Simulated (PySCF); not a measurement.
# First hyperpolarisability: `C([C@@H](C)Cl)(Cl)=C=S`, C4H4Cl2S

Molfile (atoms numbered from 1):
```
C4H4Cl2S
     RDKit          3D

 11 10  0  0  0  0  0  0  0  0999 V2000
   -0.7495   -1.0165   -0.4736 C   0  0  0  0  0  0  0  0  0  0  0  0
   -0.6894    0.3837    0.1075 C   0  0  1  0  0  0  0  0  0  0  0  0
   -1.3532    0.3465    1.7962 Cl  0  0  0  0  0  0  0  0  0  0  0  0
    0.6945    0.9402    0.1528 C   0  0  0  0  0  0  0  0  0  0  0  0
    0.8256    2.6846    0.2501 Cl  0  0  0  0  0  0  0  0  0  0  0  0
    1.7973    0.2444    0.2117 C   0  0  0  0  0  0  0  0  0  0  0  0
    3.1171   -0.5744    0.2224 S   0  0  0  0  0  0  0  0  0  0  0  0
   -0.1381   -1.6996    0.1102 H   0  0  0  0  0  0  0  0  0  0  0  0
   -1.7756   -1.3741   -0.4684 H   0  0  0  0  0  0  0  0  0  0  0  0
   -0.3834   -1.0031   -1.4978 H   0  0  0  0  0  0  0  0  0  0  0  0
   -1.3400    1.0711   -0.4369 H   0  0  0  0  0  0  0  0  0  0  0  0
  1  2  1  0
  2  3  1  0
  2  4  1  0
  4  5  1  0
  4  6  2  0
  6  7  2  0
  1  8  1  0
  1  9  1  0
  1 10  1  0
  2 11  1  6
M  END
```

Theory: quadratic response CAM-B3LYP/aug-cc-pVDZ first hyperpolarisability, Taylor convention, gas phase (PySCF). Geometry: GFN2-xTB.

Task: What is the first hyperpolarisability, and how does it disperse?

Result: In au, Taylor convention; the vector part is βᵢ = ⅓ Σⱼ (βᵢⱼⱼ + βⱼᵢⱼ + βⱼⱼᵢ); β∥ is 3/5 of the vector part along the dipole, the dipole points from − to +:
| process | λ (nm) | β vector norm | β∥ | β HRS | depolarisation ratio |
| --- | --- | --- | --- | --- | --- |
| static β(0;0,0) | ∞ | 186.8 | -47.2 | 82.8 | 4.10 |
| Pockels β(−ω;ω,0) | 1064 | 198.2 | -50.0 | – | – |

Second harmonics within 0.3 eV of the first excitation or beyond it are left out.

Task: Which lowest excitations, dipole and polarisabilities go with it?

Result: S1 1.91 eV (f = 0.000); S2 5.10 eV (f = 0.002); S3 5.16 eV (f = 0.050); dipole 2.27 D; isotropic α 101.1 au static, 102.4 au at 1064 nm.

The PySCF run behind this (11 atoms in its input) took 39 s of wall time on one thread of Arm Neoverse V2, with a peak memory of 0.9 GiB. The host was shared, so the time is rough.
